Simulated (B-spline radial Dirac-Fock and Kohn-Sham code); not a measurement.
**Auger decay of the 3d5/2 hole in Db⁶⁺**

System: the Db⁶⁺ ion in the configuration [Rn] 5f13 (tabulated as the ground configuration, which this calculation does not bear out).

Calculated with a radial atomic solver, using independent-particle rates on relativistic LDA orbitals of the hole state (multipoles up to L = 3, Coulomb Auger matrix elements, transition energies from Dirac-Fock). Kinetic energies are configuration averages from the vacuum level; the two-hole energies are estimated from single-hole states.

```
transition  kinetic energy (eV)  width (meV)  share (%)
   M5-N1N5               1461.0          145        2.9
   M5-N2N5               1680.2          143        2.9
   M5-N1N7                    –         94.1        1.9
   M5-N2N7                    –         71.8        1.5
   M5-N3N5               2188.3          194        3.9
   M5-N4N5               2526.8          284        5.8
   M5-N5N5               2614.4          307        6.2
   M5-N4N7                    –          177        3.6
   M5-N5N6                    –          280        5.7
   M5-N5N7                    –          454        9.2
   M5-N5O2               3353.9         36.7        0.7
   M5-N5O3               3490.5         50.7        1.0
   M5-N6N7                    –          834       16.9
   M5-N7N7                    –          565       11.4
   M5-N4O5               3566.8         40.8        0.8
   M5-N5O4               3632.5         62.3        1.3
   M5-N5O5               3653.6          112        2.3
   M5-N5O6               3818.3         38.3        0.8
   M5-N5O7               3822.1         58.7        1.2
   M5-N6O5                    –         37.6        0.8
   M5-N7O5                    –         76.4        1.5
   M5-N6O7                    –         81.6        1.7
   M5-N7O6                    –          103        2.1
   M5-N7O7                    –          126        2.6
```

A dash stands for an energy that rests on an unreliable hole state.

The listed channels hold 89 % of the non-radiative rate. Summed by principal shells, of 4.93 eV in all: MNN 75.4 %, MNO 22.1 %, MOO 1.6 %, MNP 0.8 %.
